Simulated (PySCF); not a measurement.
**How the electrostatic solvation energy scales with the dielectric constant**

System: CH5FOSi, singlet, geometry from GFN2-xTB. Level: PySCF with HF/6-31G. Sums are taken with unrounded values, so a last digit can differ.

IEF-PCM at a fixed geometry gives E(solvent) - E(gas) = -9.47 kcal/mol in water (ε = 78.3553). Other solvents: dichloromethane (ε = 8.93), chloroform (ε = 4.7113).

Problem. Estimate the other solvents by scaling with f(ε) = (ε - 1)/(2ε + 1) (Onsager, for a dipole).

Solution. f = 0.4905 for water; each estimate is -9.47 × f(ε)/0.4905.
| solvent | f(ε) | estimate (kcal/mol) | IEF-PCM run (kcal/mol) |
|---|---|---|---|
| dichloromethane | 0.4205 | -8.12 | -8.04 |
| chloroform | 0.3561 | -6.87 | -6.76 |
The scaling leaves out higher multipoles, the cavity's shape and the solute's polarisation. Cavity and dispersion terms are in neither column.
